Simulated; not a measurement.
Kinetic energies: the exact non-interacting value of the Kohn-Sham orbitals and orbital-free approximations, in hartree. Species: Lr3+ [Rn] 5f14; Te4+ [Kr] 4d10 5s2; Sr+ [Kr] 5s1; Br2+ [Ar] 3d10 4s2 4p3; Lu+ [Xe] 4f14 6s2. Method: non-relativistic Kohn-Sham, exchange-only LDA, spin-polarised, spherical densities, point nucleus; computed with a radial shooting solver on a logarithmic mesh with Libxc functionals. Every spin shell is full or empty, so the densities are truly spherical. Functionals are evaluated on that one density, not self-consistently.

| functional | Lr3+ | Te4+ | Sr+ | Br2+ | Lu+ |
|---|---|---|---|---|---|
| exact | 33539.2 | 6600.46 | 3125.82 | 2566.33 | 13840.8 |
| Thomas-Fermi | 32116 | 6254.6 | 2945.6 | 2413.5 | 13167 |
| von Weizsacker | 10896 | 2708.0 | 1421.7 | 1201.0 | 5104.4 |
| TF + vW/5 | 34295 | 6796.2 | 3229.9 | 2653.7 | 14188 |
| APBEK | 33557 | 6607.9 | 3129.6 | 2568.5 | 13838 |
| revAPBEK | 33597 | 6619.4 | 3136.1 | 2574.1 | 13858 |
| Perdew 92 | 33329 | 6556.1 | 3103.9 | 2547.2 | 13736 |
| LKT | 38392 | 7847.6 | 3791.6 | 3131.1 | 16137 |
| DePristo-Kress | 33473 | 6593.4 | 3123.5 | 2563.6 | 13805 |

Timing: 5 timed runs behind this took 0.25 to 0.48 s of wall time each (median 0.29 s), on one thread (processor not recorded).
